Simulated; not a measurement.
Values are calculated unless marked as measured or tabulated.
Q: Coherent X-ray form factor from a spherical all-electron density. Code: a radial shooting solver on a logarithmic mesh with Libxc functionals. Model: Dirac Kohn-Sham, PBE, spin-unpolarised, spherical densities, finite nucleus; Fermi nuclear charge, rms radius of each element as measured or else 0.836 A^(1/3) + 0.57 fm.

sin(theta)/lambda (1/angstrom)  f0 (electrons)
0.05                                    90.222
0.1                                     88.007
0.15                                    84.669
0.2                                     80.629
0.25                                    76.297
0.3                                     71.999
0.4                                     64.219
0.5                                     57.796
0.6                                     52.473
0.8                                     43.964
1                                       37.429
1.25                                    31.145
1.5                                     26.158
2                                       18.997

The species is in the configuration that NIST lists as its ground one. Which atom or ion scatters so?

A: The curium ion Cm5+, [Rn] 5f5. Extrapolating in s^2 from the first two rows gives f0(0) = 91.0, near the electron count 91; among species with that count, the fall with angle is slower the higher Z, and the table is that of Z = 96; from so few rows the species is fixed only to a neighbour or two.

The run behind this took 0.27 s on one thread (processor not recorded).
